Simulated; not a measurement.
A set of 12 reactions (ligand exchange), with CCSD(T)/CBS values in kJ/mol:

```json
{"reaction": "`CB(Cl)[C](=N)[AlH2]` + H₂Se → `CB(Cl)[SeH]` + `N=[CH][AlH2]`", "ΔE": "-54.5"}
{"reaction": "`[CH3][GaH][GeH2][C]#N` + `CCNC` → `CC[N](C)[GaH][CH3]` + `N#[C][GeH3]`", "ΔE": "-11.0"}
{"reaction": "`BC(C)(F)[SiH3]` + `CCBS` → `CCBS[SiH3]` + `BC(C)F`", "ΔE": "-60.1"}
{"reaction": "`BO[SiH2]B` + HBr → `BO[SiH2]Br` + BH₃", "ΔE": "-120.7"}
{"reaction": "`CC[SiH2][SnH3]` + HCl → `Cl[SiH2][SnH3]` + `CC`", "ΔE": "-96.4"}
{"reaction": "`CCS[SiH3]` + `NN[SiH3]` → `NN([SiH3])[SiH3]` + `CCS`", "ΔE": "-0.2"}
{"reaction": "`[AlH2][CH2][AlH2]` + `O[SiH](O)[SiH3]` → `O[SiH]([SiH3])[O][AlH2]` + `[CH3][AlH2]`", "ΔE": "-136.9"}
{"reaction": "`[SiH3][AsH2]` + CH₃SH → `CS[SiH3]` + `[AsH3]`", "ΔE": "-25.2"}
{"reaction": "`P[SiH2]Cl` + `CCO` → `CCO[SiH2]P` + HCl", "ΔE": "3.0"}
{"reaction": "`FC[S][AlH][F]` + `C[SeH]` → `C[Se][AlH][F]` + `FCS`", "ΔE": "10.9"}
{"reaction": "`CO[SiH](N)Cl` + `O[SiH3]` → `CO[SiH](Cl)O[SiH3]` + NH₃", "ΔE": "-68.1"}
{"reaction": "`[CH3][Al]([OH])[Br]` + H₂S → `[CH3][Al]([OH])[SH]` + HBr", "ΔE": "55.1"}
```

Isolated molecules relaxed with PBE0-D4/def2-TZVP; ΔE leaves out vibrations. CCSD(T)/CBS adds triple-zeta CCSD(T) − MP2 to the extrapolated MP2 energy (def2 sets, frozen cores). This one scheme is used for every species. Functionals use def2-TZVPP. Elements past krypton have def2 core potentials. For As, Br, Ga, Ge, Se, Sn outer-core shells are correlated without core-valence functions, which leaves a few kJ/mol of doubt a bond. Scalar relativity is left out up to krypton. One conformer a species, not always the lowest. Close contacts that the SMILES don't draw, and that count in the energies: Al···Cl 2.61 Å in `CB(Cl)[C](=N)[AlH2]`; Al···F 1.96 Å in `FC[S][AlH][F]`.

Question: Give the mean, mean absolute and largest difference (level minus CCSD(T)/CBS, kJ/mol) for: PBE-D4, r2SCAN-D4, PBE0-D4, ωB97X-V, B2PLYP, PBE, r2SCAN, PBE0, HF/def2-TZVPP, MP2/def2-TZVPP, CCSD/def2-TZVPP, HF/CBS(def2), MP2/CBS(def2), CCSD/CBS(def2). (An estimate is asked.)

Answer: Computed: 
```tsv
level	mean	mean absolute	largest
PBE-D4	6.8	9.4	17.2
r2SCAN-D4	2.8	4.0	8.8
PBE0-D4	4.9	6.6	15.2
ωB97X-V	1.5	2.3	6.0
B2PLYP	-0.8	2.5	-7.7
PBE	7.4	10.5	18.6
r2SCAN	3.0	4.5	9.0
PBE0	5.4	8.0	20.0
HF/def2-TZVPP	-6.7	11.5	-30.4
MP2/def2-TZVPP	-2.1	2.6	-8.3
CCSD/def2-TZVPP	-0.6	2.2	4.3
HF/CBS(def2)	-7.2	11.7	-30.5
MP2/CBS(def2)	-2.3	3.5	-13.3
CCSD/CBS(def2)	-0.8	1.9	-4.9
```

The largest T1 diagnostic in the set is 0.013, for `BO[SiH2]B` (customary mark 0.02).

CCSD(T)/CBS is a level of theory with its own doubt, and the functionals carry their triple-zeta basis error, so these figures describe this set and don't rank the functionals.

Wall times of runs on species here (2 to 18 atoms): PBE-D4/def2-TZVPP single point (46 runs), 0.2 to 11 s each on 2 to 4 threads, plus one NVIDIA H100 GPU for 4 of the runs; r2SCAN-D4/def2-TZVPP single point (46 runs), 0.45 to 28 s each on 2 to 4 threads, plus one NVIDIA H100 GPU for 4 of the runs; PBE0-D4/def2-TZVP relaxation (46 runs), 0.6 s to 2.1 min each on 2 to 4 threads, plus one NVIDIA H100 GPU for 5 of the runs; PBE0-D4/def2-TZVP vibrational analysis (40 runs), 1.5 s to 6.6 min each on 2 to 4 threads, plus one NVIDIA H100 GPU for one of the runs. They ran on various AMD EPYC, Arm Neoverse and Intel Xeon processors (where recorded). Some hosts and some GPUs were shared, so the times are rough. The program was a development build.
